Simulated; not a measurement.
Rf+, 103 electrons, occupied as [Rn] 5f14 6d1 7s2.

Method: Dirac Kohn-Sham, PBEsol, spin-unpolarised, spherical densities, point nucleus; open shells are shared between the two j in proportion to 2j + 1; speed of light set to 205.554 atomic units (1.5 times the physical value, a model run); computed with a radial shooting solver on a logarithmic mesh with Libxc functionals.

Energy parts (hartree):
total: -35914.8354
kinetic: 39527.0314
electron-nucleus: -88514.3317
Hartree: 13623.0542
exchange-correlation: -550.5893

Orbitals (lengths in bohr, moments of r in powers of bohr; r(90%) holds 90 % of the orbital's charge):
\begin{tabular}{lrrrrr}
orbital & occ. & eigenvalue (hartree) & <r^4> & r(90%) & small-component weight \\ \hline
1s1/2 & 2 & -5123.626 & 1.532e-07 & 0.0240 & 6.79e-02 \\
2s1/2 & 2 & -946.1268 & 0.00002180 & 0.0851 & 1.58e-02 \\
2p1/2 & 2 & -917.9117 & 0.00001288 & 0.0745 & 1.59e-02 \\
2p3/2 & 4 & -829.1879 & 0.00001774 & 0.0808 & 1.46e-02 \\
3s1/2 & 2 & -248.4280 & 0.0007104 & 0.202 & 5.58e-03 \\
3p1/2 & 2 & -234.7610 & 0.0006013 & 0.195 & 5.57e-03 \\
3p3/2 & 4 & -213.9433 & 0.0007571 & 0.206 & 5.19e-03 \\
3d3/2 & 4 & -190.3399 & 0.0004675 & 0.183 & 5.16e-03 \\
3d5/2 & 6 & -185.2797 & 0.0005033 & 0.187 & 5.05e-03 \\
4s1/2 & 2 & -67.27051 & 0.01295 & 0.415 & 2.11e-03 \\
4p1/2 & 2 & -60.76259 & 0.01291 & 0.416 & 2.07e-03 \\
4p3/2 & 4 & -55.04015 & 0.01581 & 0.437 & 1.92e-03 \\
4d3/2 & 4 & -43.71173 & 0.01542 & 0.436 & 1.83e-03 \\
4d5/2 & 6 & -42.41798 & 0.01639 & 0.443 & 1.79e-03 \\
4f5/2 & 6 & -26.93807 & 0.01429 & 0.430 & 1.64e-03 \\
4f7/2 & 8 & -26.54455 & 0.01472 & 0.433 & 1.62e-03 \\
5s1/2 & 2 & -15.58544 & 0.2012 & 0.820 & 7.46e-04 \\
5p1/2 & 2 & -12.85423 & 0.2316 & 0.851 & 7.00e-04 \\
5p3/2 & 4 & -11.33270 & 0.2868 & 0.898 & 6.41e-04 \\
5d3/2 & 4 & -6.82835 & 0.4190 & 0.990 & 5.42e-04 \\
5d5/2 & 6 & -6.53471 & 0.4496 & 1.01 & 5.26e-04 \\
5f5/2 & 6 & -1.24890 & 1.765 & 1.40 & 3.25e-04 \\
5f7/2 & 8 & -1.19551 & 1.874 & 1.42 & 3.18e-04 \\
6s1/2 & 2 & -2.44532 & 5.048 & 1.84 & 1.71e-04 \\
6p1/2 & 2 & -1.64475 & 8.089 & 2.07 & 1.37e-04 \\
6p3/2 & 4 & -1.41000 & 10.84 & 2.23 & 1.18e-04 \\
6d3/2 & 0.4 & -0.41887 & 66.31 & 3.53 & 5.16e-05 \\
6d5/2 & 0.6 & -0.39878 & 74.74 & 3.63 & 4.84e-05 \\
7s1/2 & 2 & -0.40166 & 241.4 & 4.86 & 2.37e-05 \\
7p1/2 & 0 & -0.25905 & 534.5 & 5.94 & 1.60e-05 \\
7p3/2 & 0 & -0.23603 & 680.8 & 6.32 & 1.44e-05 \\
\end{tabular}

The highest occupied level is 6d5/2 at -10.851 eV. The density falls to 0.001 e/bohr^3 at r = 4.79 bohr.

Run time: the calculation behind this took 0.21 s of wall time on one thread (processor not recorded).
